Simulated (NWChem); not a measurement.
Molecule: C2H3FO2Si; SMILES O=C1O[SiH2][C@H]1F

```xyz
9

O     -1.1984     1.7316    -0.1102
C     -0.6890     0.6766     0.0729
O     -1.2990    -0.5438    -0.0261
Si     0.1738    -1.4486    -0.0827
C      0.7604     0.2915     0.4268
F      1.7269     1.0066    -0.1928
H      0.5075    -1.9095    -1.4529
H      0.1918    -2.5497     0.9125
H      0.8754     0.3692     1.5250
```
Atoms are numbered in this order, from 1.

All runs: NWChem. All runs use the structure optimised with PBE0/def2-SVP. B3LYP is NWChem's, with the RPA form of VWN correlation.

For level LDA (Slater exchange, VWN5)/def2-TZVP:

```
Property                     Value
---------------------------  -----
highest occupied level (eV)  -6.94
orbital gap (eV)              4.80
dipole (D)                    4.08
```

Question: Estimate the same quantities for level B3LYP/def2-TZVP.

Answer: 
- highest occupied level (eV) = -7.99
- orbital gap (eV) = 6.73
- dipole (D) = 4.32
